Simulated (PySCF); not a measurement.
# C2H9GeNO3

The system: C2H9GeNO3, a molecule; neutral, singlet. The structure, one conformer, was relaxed in the gas phase by PBE0-D3(BJ)/def2-SVP. No frequency run checks that it is a minimum.

SMILES: C[N](C)[Ge]([OH])([OH])[OH]

```xyz
16

O    -0.929    2.170   -0.471
Ge   -0.596    0.486   -0.869
O    -2.024   -0.492   -1.236
O     0.262    0.491   -2.415
N     0.236   -0.187    0.576
C     1.109    0.626    1.384
C     0.385   -1.611    0.728
H    -0.908    2.714   -1.266
H    -2.603   -0.591   -0.472
H    -0.175   -0.086   -3.053
H     0.900    1.691    1.210
H     0.947    0.424    2.460
H     2.181    0.442    1.171
H    -0.339   -2.140    0.091
H     0.192   -1.917    1.774
H     1.400   -1.969    0.463
```
Atoms count from 1 in this order.

Shieldings: GIAO PBE0/pcSseg-1. Shifts are against computed references at the same level: C TMS (σ 184.4 ppm), H TMS (σ 31.27 ppm). Core levels by delta-SCF with SCAN, pcX-2 on the ionised atom and pcseg-1 elsewhere, spin-free X2C; from the vacuum level, for chosen atoms.

(1) Give the shieldings and core levels atom by atom.

(2) By CAM-B3LYP/def2-SVPD (TDDFT singlets, Tamm-Dancoff triplets, ionisation by delta-SCF), where does absorption start, and what does vertical ionisation take?

Results:

(1) 
```tsv
atoms	bonded to	σ (ppm)	δ (ppm)	core level (eV)
O1	1 Ge + 1 H	293.9	-	1s 538.17
Ge2	1 N + 3 O	1321.6	-	-
O3	1 Ge + 1 H	296.5	-	1s 538.19
O4	1 Ge + 1 H	293.8	-	1s 538.04
N5	2 C + 1 Ge	233.6	-	1s 404.46
C6	1 N + 3 H	145.8	38.6	1s 291.42
C7	1 N + 3 H	146.2	38.2	-
H8	1 O	30.37	0.90	-
H9	1 O	30.69	0.57	-
H10	1 O	30.03	1.23	-
H11 H12 H13	1 C	28.53	2.74	-
H14 H15 H16	1 C	28.67	2.60	-
```

Values are those of this one static structure, with the three H of a rotating XH3 group averaged; atoms that internal rotation interchanges would show their mean in an NMR spectrum.

(2) The lowest singlet lies at 5.55 eV (f 0.005), the strongest of the first 6 at 7.67 eV (f 0.055), the lowest triplet at 5.31 eV; vertical ionisation takes 8.68 eV.

Shieldings and excitations lack spin-orbit coupling, which matters at and next to atoms heavier than Zn.

Time and hardware: 3 timed runs behind this (inputs of 16 atoms) took 60 s to 2.9 min of wall time each, on one thread of Arm Neoverse N1. For example: PBE0/pcSseg-1 NMR shielding, 60 s; TDDFT CAM-B3LYP/def2-SVPD, 2.9 min. Each time covers all that its run computed. The hosts were shared, so the times are rough.
